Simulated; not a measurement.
Species: Dy4+. Configuration: [Xe] 4f8. All-electron calculation, scalar-relativistic Kohn-Sham, SOGGA, spin-polarised, spherical densities, finite nucleus; open shells are filled with parallel spins first (spin-orbit coupling, left out, can overturn this in heavy ions); Fermi nuclear charge, rms radius 5.2218 fm. Program: a radial shooting solver on a logarithmic mesh with Libxc functionals.

Normalised radial functions P(r) = r R(r), r in bohr:

```
   r/bohr * 4d down, o 4f down, + 5d down (the largest magnitude, 1.43, reaches the edge; | marks zero, & curves that meet)
0.0007612                             &
0.0008791                             &
 0.001015                             &
 0.001172                             &
 0.001354                             &
 0.001564                             &
 0.001792                             &
 0.002069                             &
  0.00239                             &
  0.00276                             &
 0.003187                             &
 0.003681                             &
 0.004251                             &
 0.004909                             &
  0.00567                             &
 0.006548                             &
 0.007502                             &
 0.008664                             &
  0.01001                             &
  0.01156                             &
  0.01334                             &
  0.01541                             &
   0.0178                             &
  0.02056                             &*
  0.02374                             &*
  0.02742                             &*
  0.03166                             o+*
  0.03628                             o+ *
  0.04189                             o+ *
  0.04838                             o+   *
  0.05588                             o +   *
  0.06453                             o +     *
  0.07452                             |o +      *
  0.08607                             |o +        *
   0.0994                             | o +        *
   0.1148                             |  o+          *
   0.1326                             |   o+          *
   0.1519                             |   +o         *
   0.1754                             |   +  o     *
   0.2026                             |  +     &
    0.234                             |+  *      o
   0.2702                          * +|             o
    0.312                   *     +   |               o
   0.3604            *          +     |                  o
   0.4162      *               +      |                   o
   0.4806   *                  +      |                    o
   0.5551  *                    +     |                     o
   0.6411    *                    +   |                    o
   0.7345        *                    +                  o
   0.8482            *                |  +             o
   0.9796                 *           |      +       o
    1.131                     *       |          +o
    1.307                         *   |         o   +
    1.509                           * |       o      +
    1.743                            *|     o        +
    2.012                             *   o         +
    2.324                             * o         +
    2.684                             *o       +
    3.075                             *o     +
    3.552                             &   +
    4.102                             & +
    4.737                             &+
    5.471                             &
    6.318                             &
```

4d down: eigenvalue -203.52 eV, 1 radial node at r = 0.255 bohr, <r> = 0.606 bohr, 90 % of the charge inside 0.909 bohr. 4f down: eigenvalue -51.897 eV, 0 radial nodes, <r> = 0.776 bohr, 90 % of the charge inside 1.31 bohr. 5d down (empty): eigenvalue -37.131 eV, 2 radial nodes at r = 0.247, 0.748 bohr, <r> = 1.93 bohr, 90 % of the charge inside 2.86 bohr.

Timing: the run behind this needed 0.35 s on one thread (processor not recorded).
